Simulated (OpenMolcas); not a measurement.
# Pa4+: moving or changing the point charges

Pa4+ among 12 point charges of -1 e arranged as a cuboctahedron (Oh), 2.77 Å from the ion.

```yaml
Program: OpenMolcas 26.06
Method: CASSCF
Basis: ANO-RCC-VDZP [8s7p5d3f1g]
Scalar_Hamiltonian: DKH2, point nucleus
Active_space: 1 electron in 7 orbitals (5f)
State_averaging: 2S+1 = 2 odd, 7 roots
Spin-orbit_coupling: state interaction with AMFI integrals over the reference wave functions
```

Runs around this geometry, states (labels of O, the rotations of Oh). Energies in cm-1 above the lowest state or level, χT in cm3 K/mol; under a threefold ground state the first gap can be a small split of the lowest multiplet, not the spin-orbit step.

| R (Å) | Ground state | First state of that spin | First gap with spin-orbit (degeneracies) | Width of lowest J | χT at 300 K |
| --- | --- | --- | --- | --- | --- |
| 2.77 | 2T1 | 2A2 392.5 | 249.5 (4, 2) | 249 | 0.768 |
| 2.97 | 2T1 | 2T2 275.0 | 174.3 (4, 2) | 174 | 0.786 |
| 3.31 | 2T1 | 2T2 146.6 | 100.7 (4, 2) | 101 | 0.800 |

Taking the width of the lowest J multiplet as R^-n, n = -ln(101 / 249) / ln(3.31 / 2.77) = 5.1 between the shortest and longest distance.

This is an electrostatic model: the charges have no orbitals. No measured value stands beside these numbers.

Time and hardware: 3 timed runs behind this took 2 to 2.4 s of wall time each, on one thread of Arm Neoverse V1 (where recorded). Launch command: `OMP_NUM_THREADS=1 MOLCAS_MEM=2252 MOLCAS_PROJECT=a pymolcas a.inp > a.log`. Some hosts were shared, so the times are rough.
